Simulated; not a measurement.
A set of 12 reactions (group exchange), with CCSD(T)/CBS values in kJ/mol:

```json
{"reaction": "`O=C[SiH](O)S` + CH₄ → `C[SiH](O)C=O` + H₂S", "ΔE": "67.5"}
{"reaction": "`C[N](C)[MgH]` + `NCCN` → `C[N](C)[Mg][NH2]` + `CCN`", "ΔE": "-133.5"}
{"reaction": "`CN([SiH2]O)[SiH2]F` + `[CH3][AlH][CH3]` → `[CH3][AlH][CH2][SiH2]F` + `CN[SiH2]O`", "ΔE": "56.5"}
{"reaction": "`[CH3][AlH][SiH2][SeH]` + `[AlH2][CH2]Cl` → `Cl[CH2][AlH][SeH]` + `[CH3][AlH][SiH3]`", "ΔE": "-73.3"}
{"reaction": "`[OH][SnH]([Br])[Br]` + `C#CC` → `[Br][SnH2][Br]` + `CC#CO`", "ΔE": "139.4"}
{"reaction": "`[CH3][Al]([Cl])[GaH2]` + `FC(I)CI` → `[CH3][Al]([Cl])[I]` + `FC(I)[CH2][GaH2]`", "ΔE": "-181.3"}
{"reaction": "`OC[SiH2]Cl` + `F[SiH](F)Cl` → `F[Si](F)(Cl)[SiH2]Cl` + CH₃OH", "ΔE": "4.7"}
{"reaction": "`FC([SiH3])CCl` + `C[SiH2]CF` → `C[SiH]([SiH3])CF` + `FCCCl`", "ΔE": "-25.4"}
{"reaction": "`NCCC=O` + `CN(C)C` → `CN(C)CCCN` + `C=O`", "ΔE": "24.4"}
{"reaction": "`[F][AlH][CH2][SiH2]S` + `C#COC=O` → `C#[C][AlH][F]` + `O=COC[SiH2]S`", "ΔE": "-33.8"}
{"reaction": "`COBF` + `F[SiH2]C1C=NC1` → `COB(F)[SiH2]F` + `C1=NCC1`", "ΔE": "35.8"}
{"reaction": "`O=Cc1ccccc1` + `C#N` → `N#CC=O` + `c1ccccc1`", "ΔE": "39.2"}
```

Gas-phase electronic energies from the program, PBE0-D4/def2-TZVP geometries. CCSD(T)/CBS is the MP2 limit (def2-TZVPP, def2-QZVPP) plus CCSD(T) − MP2 in def2-TZVPP, frozen cores. This one scheme is used for every species. DFT in def2-TZVPP. B3LYP here is the variant with VWN-RPA as its local correlation; programs differ in this. Elements past krypton have def2 core potentials. For Br, Ga, I, Mg, Se, Sn outer-core shells are correlated without core-valence functions, which leaves a few kJ/mol of doubt a bond. Scalar relativity is left out up to krypton. Each species was taken in one conformer, which may not be the lowest. Close contacts that the SMILES don't draw, and that count in the energies: Ga···I 3.02 Å in `FC(I)[CH2][GaH2]`; S···Al 2.56 Å in `[F][AlH][CH2][SiH2]S`.

Problem. Give the mean, mean absolute and largest difference (level minus CCSD(T)/CBS, kJ/mol) for: PBE-D4, r2SCAN-D4, PBE0-D4, B3LYP-D4, B2PLYP, PBE, r2SCAN, MP2/def2-TZVPP, SCS-MP2/def2-TZVPP, CCSD(T)/def2-TZVPP, MP2/def2-QZVPP, SCS-MP2/def2-QZVPP, MP2/CBS(def2), CCSD/CBS(def2). (Best estimate.)

Solution. The calculation gave: 
| level | mean | mean absolute | largest |
| --- | --- | --- | --- |
| PBE-D4 | -0.5 | 10.9 | 26.1 |
| r2SCAN-D4 | -0.1 | 5.6 | 16.9 |
| PBE0-D4 | -0.9 | 9.3 | -27.9 |
| B3LYP-D4 | 0.3 | 5.3 | -16.4 |
| B2PLYP | 0.2 | 3.3 | -10.1 |
| PBE | -0.8 | 11.8 | -27.6 |
| r2SCAN | -0.1 | 5.8 | 16.4 |
| MP2/def2-TZVPP | 0.8 | 3.9 | -9.5 |
| SCS-MP2/def2-TZVPP | 0.7 | 2.6 | 5.5 |
| CCSD(T)/def2-TZVPP | -0.6 | 2.6 | -8.6 |
| MP2/def2-QZVPP | 1.3 | 4.6 | -11.4 |
| SCS-MP2/def2-QZVPP | 1.1 | 3.0 | 5.7 |
| MP2/CBS(def2) | 1.3 | 5.2 | -13.6 |
| CCSD/CBS(def2) | -0.3 | 1.4 | -3.2 |

The largest T1 diagnostic in the set is 0.016, for `C#COC=O` (customary mark 0.02).

CCSD(T)/CBS is a level of theory with its own doubt, and the functionals carry their triple-zeta basis error, so these figures describe this set and don't rank the functionals.

Wall-clock times of runs on species here (3 to 21 atoms): PBE-D4/def2-TZVPP single point (48 runs), 0.2 to 12 s each on 2 to 4 threads, plus one NVIDIA H100 GPU for 4 of the runs; r2SCAN-D4/def2-TZVPP single point (48 runs), 0.45 to 14 s each on 2 to 4 threads, plus one NVIDIA H100 GPU for 4 of the runs; B3LYP-D4/def2-TZVPP single point (48 runs), 0.25 to 13 s each on 2 to 4 threads, plus one NVIDIA H100 GPU for 4 of the runs; MP2/def2-QZVPP single point (39 runs), 5.5 to 61 s each on 2 to 4 threads, plus one NVIDIA H100 GPU for 5 of the runs; PBE0-D4/def2-TZVP relaxation (48 runs), 0.6 s to 3.3 min each on 2 to 4 threads, plus one NVIDIA H100 GPU for 6 of the runs; PBE0-D4/def2-TZVP vibrational analysis (34 runs), 1.7 s to 3.1 min each on 2 to 4 threads, plus one NVIDIA H100 GPU for 3 of the runs. They ran on various AMD EPYC, Arm Neoverse and Intel Xeon processors (where recorded). Some hosts and some GPUs were shared with other jobs. The program was a development build.
